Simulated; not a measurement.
Polarisability of the dubnium ion Db+, [Rn] 5f14 6d2 7s2, at imaginary frequency. All-electron calculation, scalar-relativistic Kohn-Sham, LDA (Slater exchange, VWN5 correlation), spin-unpolarised, spherical densities, finite nucleus; Fermi nuclear charge, rms radius 5.96 fm (estimated from 0.836 A^(1/3) + 0.57 fm). Program: a radial shooting solver on a logarithmic mesh with Libxc functionals. Response by self-consistent Sternheimer equations with the Hartree and adiabatic LDA kernel, the relativistic mass of each level held fixed and spin-orbit coupling left out.

w (hartree),alpha1(iw) (bohr^3)
0.00266,39.66
0.0143,39.57
0.0360,39.04
0.0697,37.47
0.118,34.20
0.186,29.06
0.280,22.72
0.413,16.45
0.605,11.23
0.892,7.366
1.35,4.633
2.12,2.719
3.59,1.402
6.94,0.5568
17.5,0.1265

Static values: alpha1 = 39.67 bohr^3 (5.878 angstrom^3; uncoupled 74.28). C6 = 423.6, triple-dipole C9 = 11460 atomic units. One-pole (London) frequency 4 C6 / (3 alpha1^2) = 0.359 hartree, against 0.402 for minus the highest occupied eigenvalue.

Time and hardware: the run behind this needed 1.4 s of wall time on one thread (processor not recorded).
